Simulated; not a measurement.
```yaml
crystal:
  periodic: [true, true, true]
  atoms:
    - {symbol: Li, position_ang: [-1.405732, 1.223324, 1.222831]}
    - {symbol: Li, position_ang: [2.099208, -1.275198, 1.098248]}
    - {symbol: Si, position_ang: [0.214051, 0.876941, -1.867037]}
    - {symbol: Si, position_ang: [-0.082442, -1.481384, 0.024237]}
    - {symbol: Si, position_ang: [0.854432, 0.764080, 0.346698]}
    - {symbol: Si, position_ang: [-1.679507, -0.107763, -0.824978]}
basis:
  gaussian: {orbitals: def2-mTZVP}
hamiltonian: {xc: {name: LC-wPBE}}
scf: {omitted_lower_state_checks: [starts]}
output: {forces: true}
```

```sh
$ dft run in.yaml --threads 4 --pin off --events-out ev --progress --plain --max-ram 3916MiB
```

Shortened log:

```
Error: YAML parse error: error: line 2 column 3: crystal: missing field `lattice` (a structure is typed as `lattice` and `atoms`, a molecule's as `atoms` in Å alone, or read from a run's directory, `checkpoint`)
 --> <input>:2:3
1 | crystal:
2 |   periodic: [true, true, true]
3 |   atoms:
4 |     - {symbol: Li, position_ang: [-1.405732, 1.223324, 1.222831]}
```

In this input the species is marked periodic without a cell. The input was rejected before any iteration.

Time and hardware: the calculation behind this (6 atoms in its input) lasted 0.05 s of wall time on 4 threads of Arm Neoverse N1. The host was shared, and the program was a development build.
